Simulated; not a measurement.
Species: Rn+. Configuration: [Xe] 4f13 5d10 6s2 6p6 (not the ground configuration).

Calculated with a radial shooting solver on a logarithmic mesh with Libxc functionals: scalar-relativistic Kohn-Sham, SCAN, spin-polarised, spherical densities, finite nucleus; open shells are filled with parallel spins first (spin-orbit coupling, left out, can overturn this in heavy ions); meta-GGA in the generalised Kohn-Sham scheme; Fermi nuclear charge, rms radius 5.6915 fm.

Energy parts (eV):
total: -640621.80
kinetic: 734186.57
electron-nucleus: -1604541.09
Hartree: 241143.69
exchange-correlation: -11410.97

Orbitals (lengths in bohr, moments of r in powers of bohr; r(90%) holds 90 % of the orbital's charge):
| orbital | occ. | eigenvalue (eV) | <r> | r(90%) | <r^4> | <1/r> |
|---|---|---|---|---|---|---|
| 1s up | 1 | -98698.43 | 0.01504 | 0.0277 | 2.786e-07 | 109.2 |
| 1s down | 1 | -98698.43 | 0.01504 | 0.0277 | 2.786e-07 | 109.2 |
| 2s up | 1 | -18035.35 | 0.06323 | 0.0985 | 0.00003934 | 25.73 |
| 2s down | 1 | -18035.28 | 0.06323 | 0.0985 | 0.00003934 | 25.73 |
| 2p up | 3 | -15299.07 | 0.05800 | 0.0947 | 0.00003379 | 22.18 |
| 2p down | 3 | -15299.01 | 0.05799 | 0.0947 | 0.00003379 | 22.18 |
| 3s up | 1 | -4467.461 | 0.1630 | 0.239 | 0.001396 | 9.528 |
| 3s down | 1 | -4466.464 | 0.1630 | 0.239 | 0.001395 | 9.530 |
| 3p up | 3 | -3689.934 | 0.1659 | 0.248 | 0.001598 | 8.510 |
| 3p down | 3 | -3688.830 | 0.1659 | 0.248 | 0.001597 | 8.512 |
| 3d up | 5 | -2941.809 | 0.1507 | 0.233 | 0.001233 | 7.943 |
| 3d down | 5 | -2940.874 | 0.1507 | 0.233 | 0.001231 | 7.945 |
| 4s up | 1 | -1097.830 | 0.3555 | 0.508 | 0.02910 | 4.135 |
| 4s down | 1 | -1095.833 | 0.3556 | 0.508 | 0.02914 | 4.133 |
| 4p up | 3 | -841.1540 | 0.3798 | 0.549 | 0.03926 | 3.698 |
| 4p down | 3 | -839.2730 | 0.3800 | 0.549 | 0.03934 | 3.696 |
| 4d up | 5 | -558.1402 | 0.3962 | 0.587 | 0.05075 | 3.339 |
| 4d down | 5 | -556.3069 | 0.3965 | 0.588 | 0.05093 | 3.337 |
| 4f up | 7 | -251.8236 | 0.4015 | 0.627 | 0.06663 | 2.982 |
| 4f down | 6 | -249.8773 | 0.4021 | 0.628 | 0.06721 | 2.979 |
| 5s up | 1 | -226.1902 | 0.7608 | 1.08 | 0.5913 | 1.810 |
| 5s down | 1 | -225.7650 | 0.7616 | 1.08 | 0.5937 | 1.807 |
| 5p up | 3 | -149.8750 | 0.8558 | 1.22 | 0.9802 | 1.572 |
| 5p down | 3 | -149.5621 | 0.8567 | 1.22 | 0.9843 | 1.570 |
| 5d up | 5 | -63.9625 | 1.040 | 1.53 | 2.407 | 1.266 |
| 5d down | 5 | -63.7359 | 1.042 | 1.53 | 2.422 | 1.264 |
| 6s up | 1 | -33.9784 | 1.793 | 2.58 | 19.16 | 0.7243 |
| 6s down | 1 | -33.8739 | 1.796 | 2.58 | 19.29 | 0.7230 |
| 6p up | 3 | -17.7781 | 2.238 | 3.26 | 48.90 | 0.5696 |
| 6p down | 3 | -17.7293 | 2.242 | 3.27 | 49.25 | 0.5684 |

The highest occupied level is 6p down at -17.729 eV. The spin density at the nucleus is 0.26 e/bohr^3 (1s -0.01, 2s -2.80, 3s -22.82, 4s 12.56, 5s 10.73, 6s 2.60). Summed over all electrons, <r^2> = 65.94 bohr^2, which gives a Langevin (diamagnetic) susceptibility term of -52.2 x 10^-6 cm^3/mol.

Run time: the run behind this took 0.41 s (wall time) on one thread (processor not recorded).
